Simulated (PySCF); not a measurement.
Property card for (OMe)2Al-NH-SiH3 (C2H10AlNO2Si)

Compound: (OMe)2Al-NH-SiH3, C2H10AlNO2Si.
Structure used (PBE0-D3(BJ)/def2-SVP), in Å, numbered top down from 1:
```
atom  x, y, z in Å
Al1   -0.0581    0.4955    0.2054
O2    -1.0552   -0.8314   -0.0592
C3    -1.1998   -2.1383   -0.4863
O4    -0.7153    1.8815    0.9167
C5    -1.9668    2.2896    1.3581
N6     1.6724    0.5819   -0.2063
Si7    2.7442   -0.5798   -0.9189
H8    -2.0918   -2.2403   -1.1296
H9    -0.3296   -2.5006   -1.0641
H10   -1.3341   -2.8239    0.3703
H11   -2.7344    1.4986    1.2677
H12   -1.9256    2.5940    2.4194
H13   -2.3205    3.1638    0.7817
H14    2.1052    1.4746    0.0259
H15    3.3073   -0.1267   -2.2319
H16    1.9628   -1.8324   -1.1518
H17    3.9108   -0.9067   -0.0367
```

PBE0-D3(BJ)/def2-SVP geometry optimisation, gas phase (PySCF):

- Rotational constants A, B, C: 2.225, 1.017, 0.710 GHz

CAM-B3LYP/def2-SVPD ground state and vertical TDDFT (core frozen in the response) (PySCF):

* Dipole moment: 0.46 D
* HOMO energy: -8.88 eV
* LUMO energy: 0.17 eV
* HOMO–LUMO gap: 9.05 eV
* Lowest singlet excitation: 5.90 eV (210 nm, f = 0.012)
* Strongest line among the 15 lowest singlet transitions: S8 at 7.63 eV (163 nm, f = 0.115)
* Lowest triplet excitation (Tamm–Dancoff): 5.60 eV
* Static isotropic polarisability: 89.9 au
* Electronic spatial extent ⟨r²⟩ about the centre of nuclear charge: 1623 bohr²

B3LYP/pcSseg-1 (pcSseg-2 on Al) ground state and GIAO shieldings, non-relativistic (PySCF):

- 13C chemical shifts (computed TMS as zero) by class: 54.9 (C3/C5) ppm
- 1H chemical shifts (computed TMS as zero) by class: 4.70 (H15/H16/H17), 3.91 (H8/H9/H10/H11/H12/H13), -0.76 (H14) ppm
- Isotropic shieldings of nuclei other than C and H, by class: 261 (N6), 330 (O2/O4), 462 (Al1), 395 (Si7) ppm

Monoisotopic mass from the formula: 135.0296 u.

In wavenumbers S1 is 47600 cm⁻¹ (1 eV = 8065.54 cm⁻¹). The largest Löwdin shares of the HOMO are 0.51 on N6, 0.13 on Si7, 0.07 on O4 and 0.06 on H15. The polarisability is 13.31 Å³ as a volume (1 au = 0.148185 Å³), or 1.25 au for each of the 72 electrons. No computed singlet falls in the visible range (750 to 380 nm, 1.65 to 3.26 eV); S1 lies 2.64 eV above its blue end. S1 lies 3.15 eV below the HOMO–LUMO gap; its leading configuration is HOMO→LUMO, weight 0.89. The vertical singlet–triplet gap S1 − T1 is 0.30 eV (TDDFT singlet less Tamm–Dancoff triplet; S1: HOMO→LUMO, weight 0.89; T1: HOMO→LUMO, weight 0.82). The principal polarisabilities are 76.0, 89.9 and 103.6 au; their mean is the isotropic value. The dipole matches unit charges of opposite sign 0.09 Å apart (1 e·Å = 4.8032 D).

 NMR classes are plain means over equivalent atoms (diastereotopic ones count apart unless rotation or inversion swaps them), as if these changed places fast; in this geometry the members of some classes differ.

One conformer stands for the species.

Wall times with 17 atoms in the input: B3LYP/pcSseg-1 Al:pcSseg-2 NMR shielding, 63 s; TDDFT CAM-B3LYP/def2-SVPD, 3.1 min; PBE0-D3(BJ)/def2-SVP geometry optimisation, 7.6 min. They ran on one thread of Intel Xeon at 2.5 GHz. This isn't a like-for-like benchmark. The hosts were shared, so the times are rough.
